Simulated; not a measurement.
Consider the isomerisation: `B[SiH2]CCl` → `C[SiH2]BCl`.

Program: an electronic-structure code. Geometries: PBE0-D4/def2-TZVP. ΔE: electronic, gas phase. CBS: MP2 limit from def2 TZ/QZ plus the TZ coupled-cluster correction, frozen cores. DFT in def2-TZVPP. Each species was taken in one conformer, which may not be the lowest. Close contacts that the SMILES don't draw, and that count in the energies: Cl···B 2.22 Å in `B[SiH2]CCl`.

| species | r2SCAN0 energy (Eh) |
| --- | --- |
| `B[SiH2]CCl` | -816.14666 |
| `C[SiH2]BCl` | -816.21491 |

(1) Work out ΔE.

Largest T1 diagnostic among the species: 0.012.

Results:

(1) ΔE = (-816.21491) − (-816.14666) = -0.06825 Eh = -1.86 eV. CCSD(T)/CBS gives -1.83 eV.

At CCSD(T), def2-SVP lies −0.18 eV from the extrapolated value and def2-TZVPP −0.02 eV. From PBE to PBE0 (25 % exact exchange), in def2-TZVPP and without D4, ΔE moves by −0.05 eV.

Wall-clock times of runs on species here: PBE0-D4/def2-TZVP vibrational analysis (2 runs), 98 s to 2.9 min each. They ran on 2 threads of Arm Neoverse V2 or Intel Xeon Platinum 8581C. Shared hosts; development build.
